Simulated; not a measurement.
Relaxation of B$_{2}$F$_{2}$H$_{4}$OSi (10 atoms, charge 0, multiplicity 1), to a largest force component of 0.015 eV/Å in at most 40 steps.

The calculation used RKS r2SCANh-D4/STO-3G.

```xyz
10
Properties=species:S:1:pos:R:3
F 1.484 1.033 1.824
B 0.762 -0.204 1.798
B 0.331 -0.914 0.340
F -0.177 -2.213 0.351
O 0.754 -0.300 -0.931
Si -0.617 0.625 -1.443
H 0.523 -0.734 2.821
H -1.732 -0.268 -1.643
H -0.297 1.273 -2.681
H -0.948 1.652 -0.433
```

Task: Where does it end, and by what steps?

Result: It did not converge within its limit. The force dipped under the threshold on the way, but the program's further checks kept it going. Limits of this set-up: minimal basis. After 39 steps the energy has fallen by 1.268 eV; F4 moved furthest, 1.37 Å.

```csv
step,energy less start (eV),largest force component (eV/Å),accepted
0,0.0000,4.159,yes
2,-0.6777,1.568,yes
4,-0.9117,0.432,yes
6,-1.0674,0.706,yes
8,-1.1529,1.502,no
10,-1.2277,0.265,yes
12,-1.2342,0.551,no
14,-1.2539,0.171,yes
16,-1.2528,0.656,no
18,-1.2606,0.262,yes
20,-1.2651,0.110,yes
22,-1.2658,0.054,yes
24,-1.2640,0.190,no
26,-1.2665,0.078,yes
28,-1.2671,0.035,yes
30,-1.2675,0.041,yes
32,-1.2679,0.011,yes
34,-1.2681,0.023,yes
36,-1.2682,0.044,yes
38,-1.2684,0.027,yes
39,-1.2684,0.028,yes
```

```xyz
10
Properties=species:S:1:pos:R:3
F 1.600 0.610 2.008
B 0.567 -0.099 1.602
B 0.621 -1.125 0.240
F 1.185 -2.329 0.325
O 0.081 -0.846 -0.981
Si -0.719 0.630 -1.284
H -0.419 0.003 2.258
H -2.144 0.385 -1.317
H -0.274 1.099 -2.575
H -0.416 1.621 -0.273
```

The run took 110 s on 1 thread of Intel(R) Xeon(R) Platinum 8488C (Sapphire Rapids), with other jobs on the host, peak memory 0.18 GiB.
